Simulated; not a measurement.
Coulomb parameter of the 5f shell of the plutonium ion Pu+ in the model configuration [Rn] 5f4.5 6d1.5 7s1, as a second difference U = [E(n + 0.25) + E(n - 0.25) - 2 E(n)] / (0.25)^2 with all orbitals relaxed. "Bare": the charge of the atom changes with n. "Screened": the 6d shell takes up the change at fixed total charge, which measures U(5f,5f) + U(6d,6d) - 2 U(5f,6d). Calculated with a radial shooting solver on a logarithmic mesh with Libxc functionals: Dirac Kohn-Sham, LDA (Slater exchange, Perdew-Wang correlation), spin-unpolarised, spherical densities, point nucleus; open shells are shared between the two j in proportion to 2j + 1.

| case | configuration | E - E(n) (eV) |
|---|---|---|
| start | [Rn] 5f4.5 6d1.5 7s1 | 0.000 |
| bare +0.25 | [Rn] 5f4.75 6d1.5 7s1 | -2.934 |
| bare -0.25 | [Rn] 5f4.25 6d1.5 7s1 | 3.666 |
| screened +0.25 | [Rn] 5f4.75 6d1.25 7s1 | -1.050 |
| screened -0.25 | [Rn] 5f4.25 6d1.75 7s1 | 1.205 |

U(bare) = 11.713 eV, U(screened by 6d) = 2.486 eV, against the Slater integral F0(5f,5f) = 18.849 eV with frozen orbitals.

Timing: 5 timed runs behind this took 0.23 s of wall time each, on one thread (processor not recorded).
